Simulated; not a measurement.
ZnMe(CN) (C₂H₃NZn), 7 atoms. Hardware: 4 threads of Intel Xeon on a shared host.

The 6-31G sets use Cartesian d functions. Correlated methods freeze 12 core orbitals.

(1) How many basis functions does each of these runs have, and roughly what does it cost? r2SCANh-D4/def2-TZVP, charge 0 singlet, energy, from earlier orbitals; PBE0-D4/def2-SVP, charge 0 singlet, energy, from earlier orbitals; r2SCAN-D4/def2-TZVP, charge 1 doublet at the geometry of the charge 0 singlet, energy, from earlier orbitals; LC-ωPBE (ω = 0.15 bohr⁻¹)/def2-TZVP, charge 1 doublet at the geometry of the charge 0 singlet, energy, from earlier orbitals; PBE0-D4/def2-TZVP, charge 1 doublet at the geometry of the charge 0 singlet, energy, from earlier orbitals; MP2/def2-TZVP, charge 0 singlet, energy, from earlier orbitals; HF/6-31G, charge 0 singlet, energy; PBE-D4/def2-SVP, charge 0 singlet, energy, from earlier orbitals; HF/STO-3G, charge 0 singlet, energy; PBE0-D4/def2-SVP, charge 1 doublet at the geometry of the charge 0 singlet, energy with a search over starts; B3LYP-D4/def2-SVP, charge 0 singlet, frequencies; PBE0-D4/def2-TZVPD, charge -1 doublet at the geometry of the charge 0 singlet, energy, from earlier orbitals.

Answers

(1) Other jobs shared the machine, so times can vary by a factor of up to 3. A dash marks memory too small to be measured apart from the calling script's.

```tsv
run	functions	fitting or Cholesky vectors	wall time	peak host memory (GiB)
HF/STO-3G, charge 0 singlet, energy	36	402	0.4 s	–
HF/6-31G, charge 0 singlet, energy	62	769	0.91 s	–
PBE-D4/def2-SVP, charge 0 singlet, energy, from earlier orbitals	88	1020	1.5 s	–
PBE0-D4/def2-SVP, charge 0 singlet, energy, from earlier orbitals	88	890	1.9 s	–
MP2/def2-TZVP, charge 0 singlet, energy, from earlier orbitals	159	1156	2.8 s	–
PBE0-D4/def2-SVP, charge 1 doublet at the geometry of the charge 0 singlet, energy with a search over starts	88	890	5.5 s	–
r2SCANh-D4/def2-TZVP, charge 0 singlet, energy, from earlier orbitals	159	1122	6.5 s	–
r2SCAN-D4/def2-TZVP, charge 1 doublet at the geometry of the charge 0 singlet, energy, from earlier orbitals	159	1107	7.5 s	–
LC-ωPBE (ω = 0.15 bohr⁻¹)/def2-TZVP, charge 1 doublet at the geometry of the charge 0 singlet, energy, from earlier orbitals	159	1107	9 s	–
PBE0-D4/def2-TZVP, charge 1 doublet at the geometry of the charge 0 singlet, energy, from earlier orbitals	159	1188	12 s	0.67
B3LYP-D4/def2-SVP, charge 0 singlet, frequencies	88	963	84 s	–
PBE0-D4/def2-TZVPD, charge -1 doublet at the geometry of the charge 0 singlet, energy, from earlier orbitals	189	1217	85 s	0.83
```
